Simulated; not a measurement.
Neutral plutonium, configuration [Rn] 5f6 6d0.5 7s1.5 (fractional occupations, a model configuration).

Calculated with a radial shooting solver on a logarithmic mesh with Libxc functionals: scalar-relativistic Kohn-Sham, BLYP, spin-polarised, spherical densities, finite nucleus; open shells are filled with parallel spins first (spin-orbit coupling, left out, can overturn this in heavy ions); Fermi nuclear charge, rms radius 5.8948 fm.

Energy parts (eV):
| part | energy |
|---|---|
| total | -804111.78 |
| kinetic | 952952.14 |
| electron-nucleus | -2042345.78 |
| Hartree | 298671.21 |
| exchange-correlation | -13389.36 |

Orbitals (lengths in bohr, moments of r in powers of bohr):
orbital,occ.,eigenvalue (eV),<r>
1s up,1,-122183.2,0.01322
1s down,1,-122183.2,0.01322
2s up,1,-23035.21,0.05549
2s down,1,-23035.19,0.05549
2p up,3,-19006.54,0.05199
2p down,3,-19006.52,0.05199
3s up,1,-5854.842,0.1432
3s down,1,-5854.279,0.1432
3p up,3,-4741.759,0.1479
3p down,3,-4741.171,0.1479
3d up,5,-3804.014,0.1347
3d down,5,-3803.553,0.1347
4s up,1,-1508.253,0.3094
4s down,1,-1507.876,0.3094
4p up,3,-1144.730,0.3341
4p down,3,-1144.415,0.3341
4d up,5,-788.7447,0.3462
4d down,5,-788.3988,0.3462
4f up,7,-415.5022,0.3405
4f down,7,-414.9550,0.3404
5s up,1,-336.3721,0.6401
5s down,1,-334.5244,0.6386
5p up,3,-222.9230,0.7218
5p down,3,-220.4933,0.7198
5d up,5,-106.1493,0.8447
5d down,5,-103.1566,0.8421
6s up,1,-49.2706,1.414
6s down,1,-46.2135,1.426
6p up,3,-22.5692,1.773
6p down,3,-20.1969,1.806
7s up,1,-3.8447,4.097
7s down,0.5,-3.1885,4.329
5f up,6,-2.3116,1.425
6d up,0.5,-1.3252,3.654
6d down,0,-0.4874,4.667

The highest occupied level is 6d up at -1.325 eV. Spin moment in Bohr magnetons: 7. The spin density at the nucleus is 68.75 e/bohr^3 (1s 0.27, 2s -1.81, 3s -13.83, 4s 13.54, 5s -58.04, 6s 39.79, 7s 88.83). The density falls to 0.001 e/bohr^3 at r = 5.14 bohr.

Run time: the calculation behind this took 0.29 s on one thread (processor not recorded).
